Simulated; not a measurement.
Values are calculated unless marked as measured or tabulated.
Polarisability of the americium ion Am2+, [Rn] 5f7, at imaginary frequency. Code: a radial shooting solver on a logarithmic mesh with Libxc functionals. Model: scalar-relativistic Kohn-Sham, PBE, spin-unpolarised, spherical densities, finite nucleus; Fermi nuclear charge, rms radius 5.9048 fm. Response by self-consistent Sternheimer equations with the Hartree and adiabatic LDA kernel, the relativistic mass of each level held fixed and spin-orbit coupling left out.

| w (hartree) | alpha1(iw) (bohr^3) |
|---|---|
| 0.00266 | 15.45 |
| 0.0143 | 15.39 |
| 0.0360 | 15.03 |
| 0.0697 | 14.11 |
| 0.118 | 12.63 |
| 0.186 | 11.06 |
| 0.280 | 9.733 |
| 0.413 | 8.566 |
| 0.605 | 7.314 |
| 0.892 | 5.820 |
| 1.35 | 4.147 |
| 2.12 | 2.556 |
| 3.59 | 1.305 |
| 6.94 | 0.4977 |
| 17.5 | 0.1123 |

Static values: alpha1 = 15.46 bohr^3 (2.290 angstrom^3; uncoupled 43.20).

The run behind this needed 2.4 s of wall time on one thread (processor not recorded).
